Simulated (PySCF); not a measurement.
Someone meant to run PySCF with CASSCF(10,8)/STO-3G on C$_{5}$H$_{12}$Se, singlet, at a GFN2-xTB geometry.

Here is a job for PySCF.
```python
from pyscf import gto, scf, mcscf
import numpy

mol = gto.Mole()
mol.atom = '''
    Se    0.26222981   -0.06533534    0.97131463
    C     1.40408263   -0.98414946   -0.35676167
    C     0.68478520   -2.01040394   -1.20889155
    H     2.16567545   -1.46361149    0.26170818
    H     1.88334566   -0.21461260   -0.96277665
    H    -0.02045887   -1.53706490   -1.88782292
    H     0.14173952   -2.71480500   -0.58254788
    H     1.40883311   -2.56431474   -1.80517902
    C    -0.89375482    1.14049556   -0.14393306
    C    -2.12872514    0.41495735   -0.64940141
    C    -0.10522776    1.80278489   -1.25677960
    H    -1.19250803    1.89404833    0.59306107
    H    -2.80443243    1.12538668   -1.12448787
    H    -1.86664439   -0.34666069   -1.37968853
    H    -2.65422598   -0.06423792    0.17395192
    H     0.79564474    2.27317375   -0.86686121
    H    -0.71599860    2.57135212   -1.72859342
    H     0.17625550    1.08064127   -2.02085715
'''
mol.basis = 'sto-3g'
mol.verbose = 4
mol.build()

mf = scf.RHF(mol)
mf.kernel()
mc = mcscf.CASSCF(mf, 8, 10)
mc.fix_spin_(ss=0.0)
mc.max_cycle_macro = 1
mc.kernel()
occ = numpy.linalg.eigvalsh(mc.fcisolver.make_rdm1(mc.ci, mc.ncas, mc.nelecas))[::-1]
ss = mc.fcisolver.spin_square(mc.ci, mc.ncas, mc.nelecas)[0]
print('natural occupations', occ.round(4), ' <S^2>', round(ss, 4))
```

What the program printed (banner, timings and long lists left out):

```
CAS (5e+5e, 8o), ncore = 33, nvir = 14
max_cycle_macro = 1
max_cycle_micro = 4
conv_tol = 1e-07
conv_tol_grad = None
orbital rotation max_stepsize = 0.02
orbital rotation threshold for CI restart = 0.01
augmented hessian ah_max_cycle = 30
augmented hessian ah_conv_tol = 1e-12
augmented hessian ah_linear dependence = 1e-14
augmented hessian ah_level shift = 1e-08
augmented hessian ah_start_tol = 2.5
augmented hessian ah_start_cycle = 3
augmented hessian ah_grad_trust_region = 3
kf_trust_region = 3
kf_interval = 4
ci_response_space = 4
ci_grad_trust_region = 3
with_dep4 0
natorb = False
canonicalization = True
sorting_mo_energy = False
ao2mo_level = 2
internal_rotation = False
******** <class 'pyscf.fci.addons.SpinPenaltyFCISolver'> ********
max. cycles = 50
conv_tol = 1e-08
davidson only = True
linear dependence = 1e-12
level shift = 0.001
max iter space = 12
nroots = 1
pspace_size = 400
spin = None
CASCI E = -2567.61568883023  S^2 = 0.0000000
Set conv_tol_grad to 0.000316228
macro iter   1 ( 21 JK    4 micro), CASSCF E = -2567.63200528648  dE = -1.63164562e-02  S^2 = 0.0000000
               |grad[o]|=0.0263  |grad[c]|=0.0574  |ddm|=0.0552  |maxRot[o]|=0.245
1-step CASSCF not converged,   1 macro ( 21 JK   4 micro) steps
CASSCF canonicalization
Density matrix diagonal elements [1.99547786 1.99958288 1.96474243 1.96669552 1.998004   0.03489954
 0.03708761 0.00351015]
CASSCF energy = -2567.63200528648
CASCI E = -2567.63200528648  E(CI) = -17.2876745641670  S^2 = 0.0000000
natural occupations [1.9996 1.998  1.9966 1.9668 1.9637 0.0371 0.0346 0.0035]  <S^2> 0.0
```

Question: Find the mistake and give the fix.

Answer: max_cycle_macro is too small. The run doesn't converge: `1-step CASSCF not converged,   1 macro ( 21 JK   4 micro) steps`. Mend: leave the default.
```diff
 mc.fix_spin_(ss=0.0)
-mc.max_cycle_macro = 1
 mc.kernel()
```
The mended run converges to -2567.65424 Eh.
